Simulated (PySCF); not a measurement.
## Am²⁺ (americium, charge +2) across methods

[Rn] 5f7, high-spin 8S determinant. Calculation: PySCF 2.14, in cc-pVDZ-X2C; scalar relativity by spin-free X2C-1e.

| method | E (hartree) | mean ε 6p α (eV) | mean ε 6p β (eV) | mean ε 5f α (eV) | Σ⟨r²⟩ (bohr²) | ⟨S²⟩ |
| --- | --- | --- | --- | --- | --- | --- |
| r2SCAN | -30392.55 | -38.361 | -35.173 | -17.253 | 55.67 | 15.756 |
| PBE0 | -30392.65 | -39.544 | -36.279 | -19.037 | 55.62 | 15.754 |
| UHF | -30384.29674 | -44.343 | -39.471 | -23.930 | 55.31 | 15.762 |
| LDA | -30375.91 | -37.833 | -35.153 | -17.290 | 55.92 | 15.753 |

Estimate the same row for PBE.

E (hartree) = -30393.48; mean ε 6p α (eV) = -37.642; mean ε 6p β (eV) = -34.743; mean ε 5f α (eV) = -17.153; Σ⟨r²⟩ (bohr²) = 55.91; ⟨S²⟩ = 15.753.

Spin-orbit coupling, which splits the p, d and f shells strongly at this Z, is absent.
